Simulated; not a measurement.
Starting geometry of a relaxation: ZnH2 (intended: bonds Zn1–H2, Zn1–H3), all coordinates scaled by 0.88.

```xyz
3

Zn     0.0000     0.0000     0.0000
H      0.2168    -1.3006     0.0701
H     -0.2168     1.3006    -0.0701
```
Charge 0, spin multiplicity 3.

Problem. What does the optimisation end at, by frozen-core CCSD(T)/def2-TZVP, unrestricted?

Solution. After 29 energy evaluations the energy has fallen by 84.2 kcal/mol and it ends as separated HZn + H (closest contact Zn1···H2 5.6 Å). Against the start: No longer counted as bonds: Zn1–H2 (1.32 → 5.57 Å). The end point (Cs): no bound minimum reached, the pieces drift apart (one soft mode of 11i cm⁻¹ is left, too small to tell from numerical noise).

Final geometry:
```xyz
3

Zn    -0.2640     1.5839     0.8304
H      0.6359    -3.8147    -0.1943
H     -0.3719     2.2308    -0.6361
```

Another start of this set ends 4.50 kcal/mol lower at this level (the intended structure, bonds Zn1–H2, Zn1–H3; C2v). At the end point <S²> of the reference = 2.01. The run left the line of its start without a push: numerical noise or an electronic solution of lower symmetry bent it. Frozen core orbitals: 5, fewer than the noble-gas cores hold. The multiplicity was held at 3; other spin states were not compared. The triplet is an excited state: ground-state ZnH2 is a linear singlet. Which piece holds the spin is not read from the run. Distances between the pieces and their soft modes are only loosely converged. Bonds are judged by distance (1.2 times the sum of covalent radii, 1.32 for bridging hydrogen, 1.5 where pieces are held stiffly; atoms across a flat four-ring of two O, N, S or halogen bridges, and doubly bridged s-block atoms, are not joined).
